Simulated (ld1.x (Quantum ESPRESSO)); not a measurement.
# How hard is this Po TM potential?

```json
{
 "Element": "polonium (Po)",
 "Generator": "ld1.x (Quantum ESPRESSO) 7.5",
 "Type": "norm-conserving Troullier–Martins (Kleinman–Bylander form)",
 "Functional": "PW91",
 "Relativity": "scalar-relativistic",
 "Frozen core": "[Xe] 4f14",
 "Valence charge": "16",
 "Reference configuration": "5d10 6s1.5 6p4.5",
 "Partial waves": "6s (bound): rc 1.85 bohr; 6p (bound): rc 1.75 bohr; 5d (bound): rc 1.00 bohr",
 "Local potential": "all-electron potential smoothed inside 1.80 bohr (lloc = -2)",
 "Core correction": "a·sin(br)/r model core inside 0.95 bohr"
}
```

The pseudo-atom Hamiltonian at the reference potential is diagonalised in spherical Bessel functions j_l(qr) that vanish at 20 bohr, with q² up to the cutoff. All-electron valence levels (Ry): 6s -1.2850, 6p -0.4410, 5d -2.5032.

Q: How do the lowest levels (Ry) of each channel move with the cutoff, and are there ghosts?

A:

| cutoff (Ry) | s #1 | s #2 | p #1 | d #1 | d #2 | f #1 | f #2 | Σ f·Δε (mRy) |
| --- | --- | --- | --- | --- | --- | --- | --- | --- |
| 8 | -1.2314 | -0.0562 | -0.3898 | -0.3413 | 0.0677 | 0.1167 | 0.2304 | 21936.9 |
| 15 | -1.2743 | -0.0583 | -0.3988 | -1.0586 | 0.0610 | 0.1167 | 0.2303 | 14658.7 |
| 21 | -1.2768 | -0.0587 | -0.4086 | -1.7419 | 0.0575 | 0.1167 | 0.2303 | 7778.1 |
| 35 | -1.2853 | -0.0597 | -0.4398 | -2.3874 | 0.0548 | 0.1167 | 0.2303 | 1169.5 |
| 50 | -1.2857 | -0.0598 | -0.4408 | -2.4984 | 0.0544 | 0.1167 | 0.2303 | 54.4 |
| 60 | -1.2859 | -0.0598 | -0.4411 | -2.5014 | 0.0543 | 0.1167 | 0.2303 | 23.2 |
| 90 | -1.2860 | -0.0598 | -0.4414 | -2.5017 | 0.0543 | 0.1167 | 0.2303 | 18.8 |
| 120 | -1.2860 | -0.0598 | -0.4415 | -2.5019 | 0.0543 | 0.1167 | 0.2303 | 15.9 |
| 180 | -1.2860 | -0.0598 | -0.4415 | -2.5033 | 0.0543 | 0.1167 | 0.2303 | 2.0 |
| 230 | -1.2860 | -0.0598 | -0.4415 | -2.5033 | 0.0543 | 0.1167 | 0.2303 | 1.5 |
| 350 | -1.2860 | -0.0598 | -0.4415 | -2.5035 | 0.0543 | 0.1167 | 0.2303 | 0.1 |
| 400 | -1.2860 | -0.0598 | -0.4415 | -2.5035 | 0.0543 | 0.1167 | 0.2303 | 0.0 |

Result: no extra level below or beside the all-electron valence levels (s, p, d, f tested); 10 mRy is reached at 140 Ry and 1 mRy at 260 Ry.

Time and hardware: the run behind this took 2 s of wall time on one thread (processor not recorded).
